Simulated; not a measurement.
Results of the Gaussian-basis code of the program.

A structure relaxed at PBE0-D4/def2-TZVP, charge 0, multiplicity 1:

Cartesian coordinates in Å:
```
F 0.631 0.857 2.429
Ge 0.012 0.937 0.804
B 0.877 0.030 -0.704
C -0.351 -0.736 -0.834
H -1.480 1.242 1.033
H 2.027 -0.177 -0.899
H -1.370 -0.367 -0.700
H -0.346 -1.785 -1.129
```

(1) Give its formula and SMILES.

(2) Summarise the bond lengths by kind.

Answers

(1) CH4BFGe, `[F][GeH]1[BH][CH2]1`.

(2) 1 × F–Ge 1.740 Å; 1 × B–Ge 1.961 Å; 1 × C–Ge 2.369 Å; 1 × Ge–H 1.540 Å; 1 × B–C 1.453 Å; 1 × B–H 1.185 Å; 2 × C–H 1.090 to 1.091 Å.

Wall-clock times of runs on this molecule (8 atoms): PBE0-D4/def2-TZVP relaxation, 30 s; PBE0-D4/def2-TZVP vibrational analysis, 1.7 min. They ran on 2 threads of Arm Neoverse V2. The hosts were shared, and the program was a development build.
